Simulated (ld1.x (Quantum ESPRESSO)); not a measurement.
Plane-wave convergence, RRKJ potential for Pa (Z = 91)

ld1.x (Quantum ESPRESSO) 7.5 input, shortened:

```
&input
   title='Pa', zed=91., rel=1, dft='WC', iswitch=3,
   config='[Rn] 5f1.5 6d1.5 7s2 7p0'
 /
 &inputp
   pseudotype=2, tm=.false., lloc=2,
   nlcc=.true., new_core_ps=.true., rcore=1.25
 /
4
6S  1  0   2.00   0.00  2.65  2.65  0.0
6P  2  1   6.00   0.00  2.85  2.85  0.0
5F  4  3   1.50   0.00  1.40  1.40  0.0
6D  3  2   1.50   0.00  4.20  4.20  0.0
 &test
   configts(1)='5f1.5 6s2 6p6 6d1.5 7s2 7p0'
 /
```

Occupied shells without a wave of their own: 7s. They enter only through the test configuration that unscreens the potential, and ld1.x also counts them in the model core charge.

The pseudo-atom Hamiltonian at the reference potential is diagonalised in spherical Bessel functions j_l(qr) that vanish at 20 bohr, with q² up to the cutoff. All-electron valence levels (Ry): 6s -3.4551, 7s -0.3220, 6p -1.7177, 7p -0.0853, 5f -0.2706, 6d -0.2024.

**Question.** How do the lowest levels (Ry) of each channel move with the cutoff, and are there ghosts?

**Answer.**

| cutoff (Ry) | s #1 | s #2 | s #3 | p #1 | p #2 | p #3 | f #1 | f #2 | d #1 | d #2 | Σ f·Δε (mRy) |
| --- | --- | --- | --- | --- | --- | --- | --- | --- | --- | --- | --- |
| 8 | -3.4322 | -0.4100 | -0.0118 | -1.7132 | -0.0878 | 0.0490 | 0.0956 | 0.2016 | -0.2006 | 0.0503 | 626.5 |
| 18 | -3.4549 | -0.4107 | -0.0120 | -1.7176 | -0.0895 | 0.0485 | 0.0955 | 0.2008 | -0.2024 | 0.0501 | 550.1 |
| 35 | -3.4551 | -0.4108 | -0.0120 | -1.7177 | -0.0895 | 0.0485 | 0.0949 | 0.1905 | -0.2024 | 0.0501 | 548.5 |
| 50 | -3.4551 | -0.4108 | -0.0120 | -1.7177 | -0.0895 | 0.0485 | -0.0551 | 0.0969 | -0.2024 | 0.0501 | 323.3 |
| 80 | -3.4551 | -0.4108 | -0.0120 | -1.7177 | -0.0895 | 0.0485 | -0.2660 | 0.0963 | -0.2024 | 0.0501 | 7.0 |
| 120 | -3.4551 | -0.4108 | -0.0120 | -1.7177 | -0.0895 | 0.0485 | -0.2707 | 0.0963 | -0.2024 | 0.0501 | 0.1 |
| 400 | -3.4551 | -0.4108 | -0.0120 | -1.7177 | -0.0895 | 0.0485 | -0.2707 | 0.0963 | -0.2024 | 0.0501 | 0.0 |

Result: no extra level below or beside the all-electron valence levels (s, p, f, d tested); 10 mRy is reached at 80 Ry and 1 mRy at 100 Ry.

The potential misses its own reference levels by up to 1.2 eV, so it is not fit for use. ld1.x takes every shell without a wave as core, so the model core holds the 7s electrons as well and exchange and correlation see them twice. This cancels in the reference configuration, but the file is broken for other ones, and its errors say nothing about a proper core correction. No test is counted, since the test run did not reproduce the reference configuration.

Cost: the calculation behind this took 6.5 s (wall time) on one thread (processor not recorded).
